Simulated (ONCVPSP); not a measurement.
## Logarithmic derivatives: Cu, ONCV

* Element: copper (Cu)
* Generator: ONCVPSP 4.0.1
* Type: optimised norm-conserving Vanderbilt (ONCV)
* Functional: LDA (Perdew-Wang 92)
* Relativity: scalar-relativistic
* Frozen core: [Ne] 3s2
* Valence charge: 17
* Reference configuration: 3p6 3d10 4s0.5 4p0.5
* Partial waves: 4s: rc 1.85 bohr, ncon 3, nbas 7, qcut 4 1/bohr, 2 projectors, debl 2.2 Ha; 3p+4p: rc 1.35 bohr, ncon 4, nbas 8, qcut 8.3 1/bohr, 2 projectors; 3d: rc 1.20 bohr, ncon 4, nbas 8, qcut 12.2 1/bohr, 2 projectors, debl 1.6 Ha; f scattering state at 0.03 Ha: rc 1.45 bohr, ncon 4, nbas 7, qcut 7.7 1/bohr, 3 projectors, debl 1.7 Ha
* Local potential: polynomial inside 1.15 bohr (lpopt 5, dvloc0 0 Ha)
* Core correction: Teter function, fcfact 1.75, rcfact 1.7

The phase is arctan(r·R′/R) of the radial function R(r), unwrapped; energies in Ha, scanned from -4 to 5 Ha. A pole is an energy at which the radial function vanishes at the test radius. The pseudo phase is shifted by a multiple of π to meet the all-electron one at the reference energy, and phase errors are pseudo minus all-electron; the curves can meet again beyond the range given. Levels narrower than the energy grid can be missing from the lists of poles.

A narrow feature of the pseudo curve, probably an extra level, lies near 0.42 Ha in the s channel; the grid steps over it, so the window and error are not given (n/a).

For each channel, where are the poles, and over which energies does the pseudopotential scatter like the atom?

```csv
channel,radius (bohr),reference energy (Ha),"poles, all-electron","poles, pseudo",unbroken range about the reference energy with phases within 0.05 rad,phase error 1 Ha above the reference energy (rad)
s,1.88,-0.21,2.45,2.45,n/a,n/a
p,1.37,-0.05,-2.26,-2.26,the whole range,+0.000
d,1.21,-0.24,0.86,0.86,the whole range,+0.000
f,1.47,0.03,none,none,the whole range,+0.000
```

Note: ghosts flagged at negative energy: f at -161.1 eV; GHOST(+) flagged for s at 12.6 eV. A true bound ghost makes a file unfit for plane-wave use.

Phases in the f channel:

```csv
E (Ha),all-electron,pseudo
-3.98,1.326,1.326
-3.50,1.314,1.314
-3.02,1.299,1.299
-2.54,1.282,1.282
-2.06,1.262,1.262
-1.58,1.238,1.238
-1.10,1.209,1.209
-0.62,1.172,1.172
-0.14,1.123,1.123
0.34,1.058,1.058
0.82,0.964,0.964
1.30,0.823,0.823
1.78,0.596,0.596
2.26,0.226,0.226
2.74,-0.273,-0.273
3.22,-0.719,-0.719
3.70,-1.009,-1.009
4.18,-1.187,-1.187
4.66,-1.304,-1.304
```

The ONCVPSP run behind this took 8.7 s on one thread (processor not recorded).
